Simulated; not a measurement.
Coupled-cluster diagnostics for the cluster TaC8⁺.

Geometry of the singlet (PBE-D4/def2-SVP):

```csv
atom,x (Å),y (Å),z (Å)
Ta1,1.538,1.630,1.245
C2,0.577,-1.039,-1.618
C3,-1.620,-1.062,-0.495
C4,2.138,0.602,-0.356
C5,-0.647,-1.329,-1.344
C6,1.511,-0.248,-1.103
C7,-1.254,0.515,1.313
C8,-1.899,-0.356,0.545
C9,-0.344,1.287,1.812
```

In the def2 sets Ta takes a core potential; there is no spin–orbit coupling. Correlated methods freeze 8 core orbitals; core or outer-core shells of Ta are correlated, in sets that lack core-valence functions. Another isomer (singlet) lies 0.10 eV lower at PBE0-D4/def2-TZVP; other spin states weren't run for this one.

Problem. Estimate the CCSD(T) correlation energy, the shares of MP2 and (T), T1 and the reference's ⟨S²⟩ for: charge 1, singlet, own geometry in def2-SVP; and the rough time on 4 threads of Arm Neoverse V1 on a shared host.

Solution. 
| state | basis | correlation (eV) | MP2 share (%) | (T) share (%) | T1 | ⟨S²⟩ (pure) | wall time | remarks |
| --- | --- | --- | --- | --- | --- | --- | --- | --- |
| charge 1, singlet, own geometry | def2-SVP | -37.348 | 94.7 | 7.8 | 0.079 | 0.00 (0.00) | 4.2 min | large T1, restricted SCF unstable in HF |
Customary marks for T1 are 0.02 (closed shells), 0.045 (open shells) and about 0.05 (3d metals). T1 exceeds 0.02 in 1 of 1 rows and 0.045 in 1; the higher it lies, the less the single-reference result can be trusted.
